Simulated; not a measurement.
Consider the ligand exchange at the Si–O bond: `[SiH3]O[SiH3]` + `N=C[O][AlH2]` → `[AlH2][O]/C=N\[SiH3]` + `O[SiH3]`.

Isolated molecules relaxed with PBE0-D4/def2-TZVP; ΔE leaves out vibrations. CCSD(T)/CBS adds triple-zeta CCSD(T) − MP2 to the extrapolated MP2 energy (def2 sets, frozen cores). Functionals use def2-TZVPP. Each species was taken in one conformer, which may not be the lowest.

`[SiH3]O[SiH3]`:

```xyz
9

Si    0.659   -1.197    0.771
O     0.373   -0.018   -0.322
Si   -0.602    1.195   -0.821
H     0.801   -0.613    2.131
H     1.915   -1.887    0.392
H    -0.463   -2.173    0.780
H    -0.018    1.784   -2.049
H    -0.703    2.238    0.234
H    -1.962    0.672   -1.116
```

`N=C[O][AlH2]`:

```xyz
8

N     1.740   -0.188    0.828
C     1.073    0.717    0.262
O    -0.018    0.597   -0.505
Al   -1.446   -0.340   -0.519
H     1.347   -1.114    0.654
H     1.395    1.756    0.361
H    -2.364   -0.124   -1.778
H    -1.726   -1.304    0.698
```

`[AlH2][O]/C=N\[SiH3]`:

```xyz
11

Al   -1.837   -0.008   -1.802
O    -0.636   -0.032   -0.576
C    -0.542   -0.647    0.615
N     0.426   -0.551    1.403
Si    1.839    0.413    1.084
H    -1.496    0.878   -3.053
H    -3.143   -0.862   -1.561
H    -1.412   -1.269    0.863
H     1.494    1.853    0.923
H     2.753    0.273    2.243
H     2.552   -0.048   -0.140
```

`O[SiH3]`:

Z-matrix (Å, degrees):
```
Si
O 1 1.648
H 1 1.489 2 111.7
H 1 1.489 2 111.7 3 120.9
H 1 1.481 2 105.9 3 -119.6
H 2 0.957 1 117.9 3 -60.5
```

CCSD(T)/CBS gives +59.8 kJ/mol.

Q: Another level gave +72.9 kJ/mol. Which?
A. HF/def2-TZVPP
B. PBE0-D4/def2-TZVPP
C. ωB97M-V/def2-TZVPP
D. PBE-D4/def2-TZVPP

A: A. HF/def2-TZVPP 72.9, ωB97M-V 57.2, PBE-D4 48.5, PBE0-D4 52.9 kJ/mol.

Largest T1 diagnostic among the species: 0.015.

In def2-TZVPP, CCSD(T) changes the Hartree–Fock value by −13.3 kJ/mol (the triples alone add −2.9 kJ/mol) and MP2 changes it by −16.3 kJ/mol. From PBE to PBE0 (25 % exact exchange), in def2-TZVPP and without D4, ΔE moves by +4.3 kJ/mol.

CCSD(T)/CBS has its own doubt, a few kJ/mol and more with outer-core shells, so smaller differences from it don't rank the levels.

Wall-clock times of runs on species here (6 to 11 atoms): PBE-D4/def2-TZVPP single point (4 runs), 1.1 to 4.9 s each; PBE0-D4/def2-TZVPP single point (4 runs), 1 to 5.5 s each; B97M-V/def2-TZVPP single point (3 runs), 3.5 to 9 s each; CCSD(T)/def2-TZVPP single point (4 runs), 5.5 s to 3.8 min each; PBE0-D4/def2-TZVP relaxation (4 runs), 6 s to 1.9 min each; PBE0-D4/def2-TZVP vibrational analysis (3 runs), 22 to 99 s each. They ran on 2 to 4 threads of various Arm Neoverse processors (where recorded). Some hosts were shared with other jobs. The program was a development build.
